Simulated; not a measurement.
Two isomers of C3H7B2F: A = `BB(F)/C=C/C`, B = `BBC(F)C=C`.

Computed with an electronic-structure code on PBE0-D4/def2-TZVP structures; ΔE is electronic, products minus reactants. CCSD(T)/CBS is the MP2 limit (def2-TZVPP, def2-QZVPP) plus CCSD(T) − MP2 in def2-TZVPP, frozen cores. Functionals use def2-TZVPP. B3LYP here is the variant with VWN-RPA as its local correlation; programs differ in this. One conformer a species, not always the lowest.

A:

```xyz
13

B     1.3737    0.3165   -2.6011
B     1.1610    0.3251   -0.9298
F     2.2038    0.6912   -0.1617
C    -0.1528   -0.0591   -0.2094
C    -0.2575   -0.0305    1.1249
C    -1.4666   -0.3768    1.9139
H     1.7473   -0.6581   -3.1920
H     1.1345    1.2765   -3.2793
H    -1.0299   -0.3637   -0.7801
H     0.6164    0.2727    1.7007
H    -1.2506   -1.1953    2.6086
H    -2.3003   -0.6708    1.2745
H    -1.7790    0.4723    2.5309
```

B:

Z-matrix (Å, degrees):
```
C
B 1 1.568
C 1 1.500 2 92.9
F 1 1.391 2 115.6 3 -113.4
H 1 1.091 2 117.3 3 117.8
B 2 1.645 1 124.3 3 91.3
H 2 1.200 1 114.8 3 -86.5
C 3 1.331 1 125.3 2 72.1
H 3 1.087 1 113.8 2 -101.3
H 6 1.200 2 119.9 1 99.8
H 6 1.198 2 124.0 1 -81.9
H 8 1.083 3 121.0 1 -175.5
H 8 1.084 3 121.8 1 5.4
```

Which isomer does CCSD(T)/CBS put lower? Give the gap. (An estimate is asked.)

The program gave: A, by 57.3 kcal/mol.

Give E(B) − E(A) in kcal/mol with ωB97M-V, CCSD/def2-TZVPP, B3LYP-D4, PBE-D4, r2SCAN-D4, B2PLYP, B3LYP. (Estimate.)

Computed: ωB97M-V 55.9, CCSD/def2-TZVPP 57.9, B3LYP-D4 56.3, PBE-D4 53.8, r2SCAN-D4 55.5, B2PLYP 58.1, B3LYP 57.3. None reverses the order clearly.

Largest T1 diagnostic: 0.012.

The D4 term adds −1.0 kcal/mol with B3LYP and −0.6 kcal/mol with PBE0; it sums over pairs of atoms, weighted by their polarisabilities, and B3LYP, whose exchange is more repulsive, gets the larger term. In def2-TZVPP, CCSD(T) changes the Hartree–Fock value by −3.4 kcal/mol (the triples alone add −0.5 kcal/mol) and MP2 changes it by −2.0 kcal/mol.

Wall-clock times of runs on species here (13 atoms): PBE-D4/def2-TZVPP single point (2 runs), 1.4 to 3.2 s each; PBE0-D4/def2-TZVPP single point (2 runs), 1.4 to 3.6 s each; B3LYP-D4/def2-TZVPP single point (2 runs), 2.4 to 6.5 s each; wB97M-V/def2-TZVPP single point (2 runs), 4.7 to 15 s each; PBE0-D4/def2-TZVP relaxation (2 runs), 23 to 64 s each; CCSD(T)/def2-TZVPP single point (2 runs), 87 s to 6 min each. They ran on 4 threads of AMD EPYC 9R45 or Arm Neoverse V1. The hosts were shared with other jobs. The program was a development build.
